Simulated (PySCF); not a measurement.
A series of derivatives of [SiH3]C1CC=CC1Cl

Parent skeleton `[SiH3:1][CH:2]1[CH2:3][CH:4]=[CH:5][CH:6]1[Cl:7]`; one hydrogen on atom 3 is replaced by X. Hydrogens on one atom are averaged.

- shielding tensors at PBE0/pcSseg-1 (GIAO)
- structure optimised with GFN2-xTB
- code: PySCF
- one conformer, non-relativistic Hamiltonian, one averaged value for each set of equivalent atoms, gas phase

References, each an isolated molecule treated in the same way: $^{29}$Si (σref 349.16), $^{13}$C (σref 186.93), $^{1}$H (σref 31.72) vs TMS; $^{35}$Cl (σref 949.78) vs HCl.

Parent (X = H): Si1 -65.8, C2 33.0, C3 37.9, C4 144.4, C5 140.6, C6 74.0, Cl7 229.1, H(Si1) 3.72, H(C2) 2.03 ppm. Effects are Δδ = δ(X) − δ(H), positive for deshielding.

Question: Give Δδ (ppm) for X = OH, CH2OH, ethynyl, COOH, OC2H5, Cl, allyl, OSiH3.

Answer: 
| X | SMILES | Si1 | C2 | C3 | C4 | C5 | C6 | Cl7 | H(Si1) | H(C2) |
| --- | --- | --- | --- | --- | --- | --- | --- | --- | --- | --- |
| OH | O[C@@H]1C=C[C@H](Cl)[C@H]1[SiH3] | -4.2 | +13.3 | +48.0 | +1.9 | +3.8 | -4.7 | -6.8 | +0.36 | -0.90 |
| CH2OH | OC[C@@H]1C=C[C@@H](Cl)[C@@H]1[SiH3] | -8.2 | +5.3 | +19.4 | -2.4 | +6.0 | -1.5 | -27.9 | +0.42 | -0.08 |
| ethynyl | C#C[C@@H]1C=C[C@H](Cl)[C@H]1[SiH3] | -3.1 | +8.7 | +5.7 | -1.8 | +3.1 | -1.8 | -15.6 | +0.33 | -0.14 |
| COOH | O=C(O)[C@@H]1C=C[C@H](Cl)[C@H]1[SiH3] | -1.6 | -1.8 | +21.4 | -5.6 | +3.6 | -1.7 | -0.4 | +0.23 | +0.71 |
| OC2H5 | CCO[C@@H]1C=C[C@@H](Cl)[C@H]1[SiH3] | -7.0 | +5.8 | +56.4 | +1.2 | +2.4 | -2.6 | -27.6 | +0.35 | -0.17 |
| Cl | [SiH3][C@H]1[C@H](Cl)C=C[C@@H]1Cl | -1.7 | +10.8 | +32.3 | -1.2 | +2.6 | -3.8 | +9.2 | +0.05 | +0.23 |
| allyl | C=CC[C@@H]1C=C[C@@H](Cl)[C@H]1[SiH3] | -10.1 | +0.5 | +15.0 | +6.4 | +1.3 | +1.7 | -25.7 | +0.26 | -0.15 |
| OSiH3 | [SiH3]O[C@@H]1C=C[C@@H](Cl)[C@@H]1[SiH3] | -8.0 | +12.6 | +46.0 | -1.5 | +3.5 | -2.7 | +16.2 | +0.09 | +0.70 |

Question: Which position responds most, and to which substituents?

Answer: C3: from +5.7 ppm with ethynyl to +56.4 ppm with OC2H5.

Cost: 9 timed runs behind this (PBE0/pcSseg-1 NMR shielding; inputs of 16 to 23 atoms) needed 46 s to 2.3 min of wall time each (median 73 s), on one thread of various Arm Neoverse processors. The hosts were shared, so the times are rough.
